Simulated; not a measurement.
Results of a calculation; reference values are marked as such.
Species: the seaborgium ion Sg3+. Configuration: [Rn] 5f14 6d3 (the NIST ground configuration). Level of theory: scalar-relativistic Kohn-Sham, LDA (Slater exchange, VWN5 correlation), spin-polarised, spherical densities, finite nucleus; open shells are filled with parallel spins first (spin-orbit coupling, left out, can overturn this in heavy ions); Fermi nuclear charge, rms radius 5.97 fm (estimated from 0.836 A^(1/3) + 0.57 fm) (a radial shooting solver on a logarithmic mesh with Libxc functionals).

Radial electron density D(r) = 4 pi r^2 rho(r):

r (bohr)   D(r) (e/bohr)  spin D(r)
0.000747           35.15  -0.000114
0.0008696          41.67  -0.000134
0.001012           49.16  -0.000156
0.001169           57.18  -0.000180
0.001361           66.64  -0.000207
0.001584           77.11  -0.000237
0.001845           88.46  -0.000267
0.002147           100.5  -0.000298
0.0025             112.9  -0.000329
0.00291            125.3  -0.000358
0.003388           136.9  -0.000385
0.003944           147.2  -0.000409
0.004592           155.3  -0.000432
0.005303           160.3  -0.000457
0.006173           162.2  -0.000492
0.007187           160.4  -0.000549
0.008367           155.5  -0.000640
0.00974            148.6  -0.000776
0.01134            142.0  -0.000952
0.0132             138.4   -0.00112
0.01537            140.6   -0.00115
0.01789            150.4  -0.000770
0.02083            167.6   0.000529
0.02425            188.8    0.00353
0.028              206.9    0.00891
0.0326             217.4     0.0184
0.03795            214.5     0.0325
0.04418            199.6     0.0511
0.05143            181.5     0.0715
0.05987            172.5     0.0882
0.0697             180.4     0.0933
0.08115            200.0     0.0792
0.09447            214.7     0.0453
0.11               208.0    0.00402
0.127              181.8    -0.0185
0.1479             152.4   0.000159
0.1721             143.1     0.0635
0.2004             154.9      0.132
0.2333             164.6      0.143
0.2716             149.5     0.0774
0.3162             112.6    0.00292
0.3681             78.18     0.0299
0.4285             63.37      0.182
0.4988             63.29      0.325
0.5807             62.75      0.286
0.6707             55.19     0.0824
0.7807             43.03    -0.0894
0.9089             31.94     0.0469
1.058              23.68      0.560
1.232              17.29       1.26
1.434              11.89       1.82
1.669              7.497       2.02
1.944              4.312       1.82
2.263              2.283       1.36
2.634              1.113      0.844
3.042             0.5111      0.445
3.541             0.1931      0.182
4.123            0.05885     0.0576
4.799            0.01363     0.0135
5.587           0.002270    0.00227
6.505          0.0002569   0.000257

D(r) has 5 maxima, at r = 0.00617, 0.0342, 0.0983, 0.233, 0.536 bohr, and minima at 0.0135, 0.0604, 0.168, 0.457 bohr, inside which lie 1.78, 10.61, 30.25, 63.09 electrons.

Timing: the run behind this took 0.47 s of wall time on one thread (processor not recorded).
